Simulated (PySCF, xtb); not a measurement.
Al(H)2(F)(OMe2) (C2H8AlFO), SMILES COC.[F][AlH2] (of its parts, which are bonded in the computed structure), neutral, multiplicity 1.

Harmonic wavenumbers (cm⁻¹) from GFN2-xTB run with xtb at its own minimum, in rising order: 77, 133, 154, 191, 223, 269, 290, 449, 453, 484, 683, 732, 839, 943, 1064, 1117, 1133, 1151, 1220, 1394, 1404, 1448, 1455, 1467, 1476, 1738, 1774, 2958, 2960, 2966, 2967, 3020, 3036.

Q: What does PBE-D3(BJ)/def2-SVP (PySCF) give at its own minimum? (An estimate is asked for; the answer gives what the named calculation found.)

A: 51, 83, 172, 205, 224, 251, 305, 458, 470, 558, 699, 737, 798, 913, 1076, 1118, 1145, 1156, 1233, 1386, 1405, 1408, 1413, 1428, 1440, 1845, 1861, 2955, 2959, 3048, 3054, 3094, 3115. Paired by order, the mean absolute difference is 32 cm⁻¹ and the zero-point energies are 59.6 and 60.1 kcal/mol.
